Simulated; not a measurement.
Reactions of `NBC[SiH2]Cl`.

Gas-phase electronic energies from the program, PBE0-D4/def2-TZVP geometries. CCSD(T)/CBS is the MP2 limit (def2-TZVPP, def2-QZVPP) plus CCSD(T) − MP2 in def2-TZVPP, frozen cores. This one scheme is used for every species. For Br outer-core shells are correlated without core-valence functions, which leaves a few kJ/mol of doubt a bond. Scalar relativity is left out up to krypton. Each species was taken in one conformer, which may not be the lowest.

**Question.** Order these by ΔE at CCSD(T)/CBS, lowest first. (Estimate.)
A. `NBC[SiH2]Cl` + `CNC` → `CN(C)BN` + `C[SiH2]Cl`
B. `NBC[SiH2]Cl` + `CCN` → `CCN[SiH2]Cl` + `CBN`
C. `NBC[SiH2]Cl` + `NCS` → `NC(S)[SiH2]Cl` + `CBN`
D. `NBC[SiH2]Cl` + `[NH2][AlH][Br]` → `NBBr` + `[NH2][AlH][CH2][SiH2]Cl`
E. `NBC[SiH2]Cl` + `BN[SiH3]` → `BN([SiH3])[SiH2]Cl` + `CBN`
F. `NBC[SiH2]Cl` + BH₃ → `BCBN` + `[SiH3]Cl`
G. `NBC[SiH2]Cl` + `O[SiH2]F` → `NBO[SiH2]F` + `C[SiH2]Cl`
H. `NBC[SiH2]Cl` + NH₃ → `NBN` + `C[SiH2]Cl`

**Answer.** G (-104.9 kJ/mol), A (-86.1 kJ/mol), H (-74.9 kJ/mol), B (-52.4 kJ/mol), E (-37.6 kJ/mol), F (-3.4 kJ/mol), C (+18.4 kJ/mol), D (+80.6 kJ/mol).

Largest T1 diagnostic: 0.012, for `BCBN`.

Wall-clock times of runs on species here (4 to 14 atoms): PBE0-D4/def2-TZVPP single point (21 runs), 0.45 to 4.4 s each; PBE0-D4/def2-TZVP vibrational analysis (18 runs), 3.5 s to 3.3 min each. They ran on 2 to 4 threads of various AMD EPYC, Arm Neoverse and Intel Xeon processors (where recorded). Some hosts were shared, so the times are rough. The program was a development build.
